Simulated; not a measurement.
The lawrencium ion Lr+, configuration [Xe] 4f14 5d10 5f14 6s1.5 6p6 7s2 6f0.5 (fractional occupations, a model configuration). Method: Dirac Kohn-Sham, PBE, spin-unpolarised, spherical densities, point nucleus; open shells fill j = l - 1/2 first; computed with a radial shooting solver on a logarithmic mesh with Libxc functionals.

Normalised radial functions P(r) = r R(r) (large component), r in bohr:

```
   r/bohr * 6s1/2 (the largest magnitude, 1.03, reaches the edge; | marks zero)
 0.001674                             |  *
 0.002362                             |   *
 0.003358                             |   *
 0.004775                             |   *
  0.00679                             |  *
 0.009655                             | *
  0.01373                            *|
  0.01952                         *   |
  0.02776                       *     |
  0.03915                        *    |
  0.05567                             |*
  0.07916                             |       *
   0.1126                             |     *
     0.16                       *     |
   0.2276                  *          |
   0.3236                             |    *
   0.4601                             |               *
    0.649                          *  |
   0.9229  *                          |
    1.312   *                         |
    1.866                  *          |
    2.653                           * |
    3.772                             *
    5.364                             *
    7.627                             *
    10.76                             *
     15.3                             *
    21.75                             *
    30.93                             *
```

6s1/2: eigenvalue -83.955 eV, 5 radial nodes at r = 0.0123, 0.0523, 0.135, 0.295, 0.626 bohr, <r> = 1.17 bohr, 90 % of the charge inside 1.66 bohr.

Timing: the run behind this needed 0.25 s of wall time on one thread (processor not recorded).
